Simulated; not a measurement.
Reactions of CH4FN, SMILES `NCF`.

Gas-phase electronic energies from the program, PBE0-D4/def2-TZVP geometries. CCSD(T)/CBS adds triple-zeta CCSD(T) − MP2 to the extrapolated MP2 energy (def2 sets, frozen cores). This one scheme is used for every species. DFT in def2-TZVPP. Each species was taken in one conformer, which may not be the lowest.

```tsv
reaction	PBE-D4 (kJ/mol)	ωB97M-V (kJ/mol)	CCSD(T)/CBS(def2) (kJ/mol)
`NCF` + `OC(F)F` → `FCOC(F)F` + NH₃	31	27	25
`NCF` + `[SiH3]S` → `NCS[SiH3]` + H–F	12	17	3
`NCF` + `N#CO` → `N#COCN` + H–F	-8	-4	-13
`NCF` + `[CH3][AlH][SH]` → `[CH3][AlH][S]CF` + NH₃	19	22	19
```

Largest T1 diagnostic: 0.014, for `N#CO`.

Wall-clock times of runs on species here: PBE0-D4/def2-TZVP vibrational analysis (10 runs), 1.2 s to 4.3 min each. They ran on 2 to 4 threads of various AMD EPYC, Arm Neoverse and Intel Xeon processors (where recorded). Some shared hosts; development build.
